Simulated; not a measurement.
A structure relaxed at PBE0-D4/def2-SVP, charge 0, doublet:

```xyz
5

Sc    0.0624   -0.5801    0.2113
C     1.3899    0.9894   -0.7446
C    -1.6708    0.0154    1.1017
C    -1.9565   -0.4446   -0.0476
C     2.1749    0.0199   -0.5208
```

**Question.** Give its formula.

**Answer.** ScC4.

**Question.** Summarise the bond lengths by kind (pairs closer than 1.2 times the sum of covalent radii, bridged metal pairs left out).

**Answer.** 4 × C–Sc 2.04 to 2.31 Å; 2 × C–C 1.27 Å. The metal has 4 neighbours: C 2.27 Å, C 2.04 Å, C 2.04 Å, C 2.31 Å.

The relaxation made no stability test and no search for a lower SCF solution. No other spin state of charge 0 was run. Another isomer (doublet) lies 2.54 eV lower at PBE0-D4/def2-TZVP; other spin states weren't run for this one.

The PBE0-D4/def2-SVP relaxation behind this (5 atoms in its input) took 47 s (wall time) on 4 threads of Intel Xeon 6975P-C. The host was shared, so the time is rough. The program was a development build.
